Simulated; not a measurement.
Ionisation ladder of actinium, from Ac to Ac21+. Each ion is in the ground configuration listed by NIST, and IE = E(next ion) - E(this ion). All-electron calculation, scalar-relativistic Kohn-Sham, PBE, spin-unpolarised, spherical densities, point nucleus. Program: a radial shooting solver on a logarithmic mesh with Libxc functionals.

Ac: configuration [Rn] 6d1 7s2; E (hartree) -25703.8775; IE, Delta-SCF (eV) 5.124; -e(HOMO) (eV) 2.252; HOMO 6d; <r> HOMO (bohr) 3.56; IE, NIST (eV) 5.380; kind exp.; error (eV) -0.257
Ac+: configuration [Rn] 7s2; E (hartree) -25703.6893; IE, Delta-SCF (eV) 11.933; -e(HOMO) (eV) 9.270; HOMO 7s; <r> HOMO (bohr) 3.93; IE, NIST (eV) 11.75; kind semi-emp.; error (eV) +0.183
Ac2+: configuration [Rn] 7s1; E (hartree) -25703.2507; IE, Delta-SCF (eV) 17.533; -e(HOMO) (eV) 14.667; HOMO 7s; <r> HOMO (bohr) 3.70; IE, NIST (eV) 17.44; kind semi-emp.; error (eV) +0.097
Ac3+: configuration [Rn]; E (hartree) -25702.6064; IE, Delta-SCF (eV) 46.804; -e(HOMO) (eV) 41.243; HOMO 6p; <r> HOMO (bohr) 1.92; IE, NIST (eV) 45; kind semi-emp.; error (eV) +2.004
Ac4+: configuration [Hg] 6p5; E (hartree) -25700.8864; IE, Delta-SCF (eV) 58.282; -e(HOMO) (eV) 52.499; HOMO 6p; <r> HOMO (bohr) 1.87; IE, NIST (eV) 55; kind theory; error (eV) +3.282
Ac5+: configuration [Hg] 6p4; E (hartree) -25698.7445; IE, Delta-SCF (eV) 70.180; -e(HOMO) (eV) 64.203; HOMO 6p; <r> HOMO (bohr) 1.82; IE, NIST (eV) 67; kind theory; error (eV) +3.180
Ac6+: configuration [Hg] 6p3; E (hartree) -25696.1655; IE, Delta-SCF (eV) 82.448; -e(HOMO) (eV) 76.300; HOMO 6p; <r> HOMO (bohr) 1.78; IE, NIST (eV) 79; kind theory; error (eV) +3.448
Ac7+: configuration [Hg] 6p2; E (hartree) -25693.1356; IE, Delta-SCF (eV) 95.049; -e(HOMO) (eV) 88.748; HOMO 6p; <r> HOMO (bohr) 1.74; IE, NIST (eV) 99; kind theory; error (eV) -3.851
Ac8+: configuration [Hg] 6p1; E (hartree) -25689.6426; IE, Delta-SCF (eV) 107.96; -e(HOMO) (eV) 101.51; HOMO 6p; <r> HOMO (bohr) 1.71; IE, NIST (eV) 114; kind theory; error (eV) -5.9
Ac9+: configuration [Hg]; E (hartree) -25685.6750; IE, Delta-SCF (eV) 148.18; -e(HOMO) (eV) 140.62; HOMO 6s; <r> HOMO (bohr) 1.46; IE, NIST (eV) 144; kind theory; error (eV) +4.3
Ac10+: configuration [Xe] 4f14 5d10 6s1; E (hartree) -25680.2293; IE, Delta-SCF (eV) 163.64; -e(HOMO) (eV) 155.94; HOMO 6s; <r> HOMO (bohr) 1.44; IE, NIST (eV) 161; kind theory; error (eV) +2.5
Ac11+: configuration [Xe] 4f14 5d10; E (hartree) -25674.2156; IE, Delta-SCF (eV) 236.59; -e(HOMO) (eV) 224.99; HOMO 5d; <r> HOMO (bohr) 0.927; IE, NIST (eV) 233; kind theory; error (eV) +3.6
Ac12+: configuration [Xe] 4f14 5d9; E (hartree) -25665.5212; IE, Delta-SCF (eV) 260.38; -e(HOMO) (eV) 248.54; HOMO 5d; <r> HOMO (bohr) 0.914; IE, NIST (eV) 255; kind theory; error (eV) +5.4
Ac13+: configuration [Xe] 4f14 5d8; E (hartree) -25655.9525; IE, Delta-SCF (eV) 284.67; -e(HOMO) (eV) 272.60; HOMO 5d; <r> HOMO (bohr) 0.901; IE, NIST (eV) 279; kind theory; error (eV) +5.7
Ac14+: configuration [Xe] 4f14 5d7; E (hartree) -25645.4911; IE, Delta-SCF (eV) 309.44; -e(HOMO) (eV) 297.14; HOMO 5d; <r> HOMO (bohr) 0.889; IE, NIST (eV) 305; kind theory; error (eV) +4.4
Ac15+: configuration [Xe] 4f14 5d6; E (hartree) -25634.1195; IE, Delta-SCF (eV) 334.67; -e(HOMO) (eV) 322.16; HOMO 5d; <r> HOMO (bohr) 0.878; IE, NIST (eV) 330; kind theory; error (eV) +4.7
Ac16+: configuration [Xe] 4f14 5d5; E (hartree) -25621.8206; IE, Delta-SCF (eV) 360.35; -e(HOMO) (eV) 347.63; HOMO 5d; <r> HOMO (bohr) 0.867; IE, NIST (eV) 355; kind theory; error (eV) +5.3
Ac17+: configuration [Xe] 4f14 5d4; E (hartree) -25608.5782; IE, Delta-SCF (eV) 386.45; -e(HOMO) (eV) 373.54; HOMO 5d; <r> HOMO (bohr) 0.856; IE, NIST (eV) 390; kind theory; error (eV) -3.6
Ac18+: configuration [Xe] 4f14 5d3; E (hartree) -25594.3765; IE, Delta-SCF (eV) 412.96; -e(HOMO) (eV) 399.86; HOMO 5d; <r> HOMO (bohr) 0.846; IE, NIST (eV) 416; kind theory; error (eV) -3.0
Ac19+: configuration [Xe] 4f14 5d2; E (hartree) -25579.2005; IE, Delta-SCF (eV) 439.87; -e(HOMO) (eV) 426.59; HOMO 5d; <r> HOMO (bohr) 0.837; IE, NIST (eV) 444; kind theory; error (eV) -4.1
Ac20+: configuration [Xe] 4f14 5d1; E (hartree) -25563.0356; IE, Delta-SCF (eV) 467.16; -e(HOMO) (eV) 453.71; HOMO 5d; <r> HOMO (bohr) 0.827; IE, NIST (eV) 470; kind theory; error (eV) -2.8
Ac21+: configuration [Xe] 4f14; E (hartree) -25545.8679; IE, Delta-SCF (eV) 606.12; -e(HOMO) (eV) 591.33; HOMO 5p; <r> HOMO (bohr) 0.742; IE, NIST (eV) 610; kind theory; error (eV) -3.9

Reference values: NIST Atomic Spectra Database (exp. = measured, semi-emp. = semi-empirical, theory = theoretical value adopted there). Errors are taken from the NIST values before rounding. The ionisation energy per charge of the ion left behind rises most, in proportion, at Ac3+ ([Rn]), from 5.844 to 11.701 eV. Against the entries that are not theoretical the mean signed error is +0.5 % and the largest -4.8 %. Spin polarisation and multiplet splitting are left out, so open shells lie too high by an amount that depends on their filling. Spin-orbit splitting is averaged out at the scalar-relativistic level.

Beside tabulated values, note that spin-unpolarised runs miss the spin-polarisation part of the exchange energy of open shells, and scalar-relativistic runs lack spin-orbit coupling.

Timing: 23 timed runs behind this took 0.16 to 0.21 s of wall time each (median 0.17 s), on one thread (processor not recorded).
